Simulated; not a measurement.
C2H7ClSi2 can be A, `ClC1C[SiH2][SiH2]1`, or B, `Cl[SiH2][SiH]1CC1`.

Gas-phase electronic energies from the program, PBE0-D4/def2-TZVP geometries. CBS: MP2 limit from def2 TZ/QZ plus the TZ coupled-cluster correction, frozen cores. DFT in def2-TZVPP. B3LYP here is the variant with VWN-RPA as its local correlation; programs differ in this. Each species was taken in one conformer, which may not be the lowest.

(1) Which isomer does CCSD(T)/CBS put lower? Give the gap. (Best estimate.)

(2) Give E(B) − E(A) in kcal/mol with r2SCAN-D4, CCSD/def2-TZVPP, PBE0-D4, B3LYP, B2PLYP, ωB97M-V, B3LYP-D4. (Best estimate.)

Largest T1 diagnostic: 0.012.

Results:

(1) The calculation gave: B, by 22.6 kcal/mol.

(2) Computed: r2SCAN-D4 -25.2, CCSD/def2-TZVPP -22.7, PBE0-D4 -23.1, B3LYP -25.1, B2PLYP -24.2, ωB97M-V -22.8, B3LYP-D4 -23.5. None reverses the order clearly.

The D4 term adds +1.6 kcal/mol with B3LYP and +0.7 kcal/mol with PBE0; it sums over pairs of atoms, weighted by their polarisabilities, and B3LYP, whose exchange is more repulsive, gets the larger term. In def2-TZVPP, CCSD(T) changes the Hartree–Fock value by +2.2 kcal/mol (the triples alone add +0.4 kcal/mol) and MP2 changes it by +1.3 kcal/mol.

Wall-clock times of runs on species here (12 atoms): PBE0-D4/def2-TZVPP single point (2 runs), 2.2 to 4.1 s each; B3LYP-D4/def2-TZVPP single point (2 runs), 3.6 to 6.5 s each; PBE0-D4/def2-TZVP relaxation (2 runs), 19 to 28 s each; PBE0-D4/def2-TZVP vibrational analysis, 3.6 min. They ran on 4 threads of Arm Neoverse V2 or Intel Xeon 6975P-C. The hosts were shared, and the program was a development build.
